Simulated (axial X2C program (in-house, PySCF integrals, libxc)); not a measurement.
## Spin–orbit effects down a group: molecules with Li (ions), PBE0

Calculated with an in-house relativistic program for diatomic molecules, spin-free (one-electron X2C) or two-component (2c: spin–orbit coupling with atomic mean-field Coulomb and Gaunt terms, which also bring small scalar terms), in Dyall basis sets with cores contracted in-house; open shells are unrestricted.

Basis sets: Db dyall-cv3z, Li dyall-cv3z, Li dyall-v3z, Nb dyall-cv3z, Ta dyall-v3z, V dyall-cv3z.

```csv
molecule,spin-free state,Re (Å),ωe (cm⁻¹),De (eV),2c state,Re 2c (Å),ωe 2c (cm⁻¹),De 2c (eV)
LiV⁺,"M_S = 5/2, Λ = 2",2.867,224.7,n/a,Ω = 1/2,2.867,224.7,n/a
LiNb⁺,"M_S = 5/2, Λ = 2",2.905,238.2,1.00,Ω = 1/2,2.905,238.2,n/a
LiTa⁺,?,?,?,?,?,?,?,?
LiDb⁺,"M_S = 3/2, Λ = 3",2.951,270.9,0.98,Ω = 3/2,2.934,270.1,1.13
```

(1) Estimate the 2c Re and ωe of LiTa⁺ as the mean of its neighbours in the table.

Fragments in 2c: V + Li+, Nb + Li+, Ta + Li+, Db + Li+. Each entry is the lowest single determinant of a limited PBE0 search at one distance. De goes to single-determinant-based atoms at the same level (for ions the charge split of lowest energy) and is withheld (n/a) where an atom does not fit its ground term or J level. Main or longest-lived isotopes. One determinant is a doubtful description, or other states lie close, for LiV⁺, LiNb⁺, LiTa⁺, LiDb⁺; these need not be ground states, and all values refer to the states named. With several unpaired electrons the Ω given is that of one determinant, not necessarily of the lowest component. The functionals have no current term, which raises determinants with orbital currents. Where the atoms have a lower orbital projection than the molecule, De at mean-field level may be about a tenth of an eV too small. The lowest determinant changes configuration between the Hamiltonians for LiTa⁺, so two states are compared there.

## Answers

(1) Re ≈ 2.920 Å, ωe ≈ 254.2 cm⁻¹. The PBE0 runs give the row below, so the estimate misses by -0.023 Å and -20.8 cm⁻¹.

| molecule | spin-free state | Re (Å) | ωe (cm⁻¹) | De (eV) | 2c state | Re 2c (Å) | ωe 2c (cm⁻¹) | De 2c (eV) |
| --- | --- | --- | --- | --- | --- | --- | --- | --- |
| LiTa⁺ | M_S = 3/2, Λ = 0 | 3.019 | 273.3 | 1.06 | Ω = 3/2 | 2.943 | 275.0 | n/a |

Cost: 8 timed runs behind this (inputs of 2 atoms) took 2.9 to 26 s of wall time each (median 7.2 s), on one thread of various Arm Neoverse and Intel Xeon processors (where recorded). Some hosts were shared with other jobs, which can slow a run.
